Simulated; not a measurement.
Kinetic energies: the exact non-interacting value of the Kohn-Sham orbitals and orbital-free approximations, as 100 (|E| - |E exact|)/|E exact|, negative where the magnitude is too small. Species: N [He] 2s2 2p3; Ra2+ [Rn]; Ac2+ [Rn] 7s1; Be [He] 2s2. All-electron calculation, non-relativistic Kohn-Sham, exchange-only B88, spin-polarised, spherical densities, point nucleus. Program: a radial shooting solver on a logarithmic mesh with Libxc functionals. Every spin shell is full or empty, so the densities are truly spherical. Functionals are evaluated on that one density, not self-consistently.

| functional | N | Ra2+ | Ac2+ | Be |
|---|---|---|---|---|
| exact (hartree) | 54.4009 | 23093.9 | 23721.7 | 14.5664 |
| Thomas-Fermi | -9.19 | -4.46 | -4.45 | -10.23 |
| TF + vW | +71.78 | +29.82 | +29.71 | +83.36 |
| TF + vW/9 | -0.19 | -0.65 | -0.65 | +0.17 |
| TF + vW/5 | +7.01 | +2.39 | +2.38 | +8.49 |
| LC94 | +0.10 | +0.04 | +0.04 | +0.13 |
| revAPBEK | +0.82 | +0.19 | +0.19 | +0.96 |
| Perdew 92 | -0.17 | -0.64 | -0.64 | +0.19 |
| Pearson | -3.19 | -0.79 | -0.79 | -4.16 |
| LKT | +44.89 | +15.36 | +15.30 | +54.37 |
| PG1 | +37.95 | +11.96 | +11.91 | +46.94 |
| Ernzerhof | +1.25 | -0.45 | -0.45 | +2.27 |

Timing: 4 timed runs behind this needed 0.06 to 0.23 s of wall time each, on one thread (processor not recorded).
